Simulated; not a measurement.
Saddle point of CH₃BBrFO, closed shell (CH₃BBrFO ([CH3][O][B]([F])[Br]) → CH₂BFO ([F][B]1[CH2][O]1) + HBr; bonds formed: B1–C4, Br2–H5; bonds broken: B1–Br2, C4–H5), PBE0-D4/def2-TZVP structure:

```
8
angstrom
B -0.2297 -0.6464 0.4364
Br 1.9298 -1.2225 -0.5471
O -0.1954 0.3837 1.2968
C -0.3657 0.8452 -0.0860
H 0.6548 -0.2683 -0.8032
F -0.8429 -1.8065 0.4170
H 0.4227 1.5238 -0.4043
H -1.3735 1.1909 -0.3095
```

Energies are electronic, without zero-point energy. Barriers and step energies count from the start structure reached by relaxing down the imaginary mode; all methods use the PBE0-D4 structures, on which another method's saddle can fall below an end. Basis: def2-TZVPP, with def2-QZVPP for the basis limit; cores frozen in the correlated methods. Filled d shells of the heavier atoms are correlated. The def2 sets are not built for correlating such inner shells, so the correlated values are less sure here. B3LYP uses VWN-RPA correlation. Extrapolation: Hartree–Fock as exp(−7.88 √X), correlation as X^−2.97.

| method | barrier (eV) | step energy (eV) |
| --- | --- | --- |
| SPW92 | ? | 2.691 |
| PBE-D4 | ? | 2.458 |
| BLYP-D4 | ? | 2.430 |
| r2SCAN-D4 | 3.160 | 2.591 |
| B97M-V | 3.311 | 2.513 |
| PBE0-D4 | 3.228 | 2.611 |
| B3LYP-D4 | 3.391 | 2.565 |
| r2SCAN0-D4 | 3.359 | 2.693 |
| BHLYP-D4 | 3.743 | 2.748 |
| CAM-B3LYP-D4 | 3.535 | 2.628 |
| wB97X-V | 3.479 | 2.599 |
| wB97M-V | 3.414 | 2.570 |
| B2PLYP | 3.463 | 2.576 |
| PBE-QIDH | 3.440 | 2.700 |
| RPA on PBE | 3.433 | 2.487 |
| HF | 4.300 | 2.798 |
| MP2 | 3.414 | 2.615 |
| CCSD | 3.640 | 2.615 |
| CCSD(T) | 3.488 | 2.583 |

**Question.** Fill in the withheld barriers. (Judge from chemistry; the value comes from the calculation.)

**Answer.** The calculation gives: PBE-D4 2.941; BLYP-D4 3.167; SPW92 2.837 eV. Each is the energy of the saddle less that of the start structure, by the same method.

For comparison, the barrier by CCSD(T) at an estimated basis limit (MP2 extrapolated from triple and quadruple zeta, plus CCSD(T) − MP2 in triple zeta) is 3.476 eV.

No T1 diagnostic of these runs exceeds 0.012.

Labels in which every atom is bracketed show which atoms are joined, not bond orders.

For scale, one of the runs: CCSD(T)/def2-TZVPP, 214 basis functions, launched by `dft run in.yaml --threads 4 --pin off --events-out ev --progress --plain --max-ram 9574MiB`. The run took 2 min on 4 CPU threads of an Intel Xeon (shared host), with 3.5 GiB of host memory at its peak.
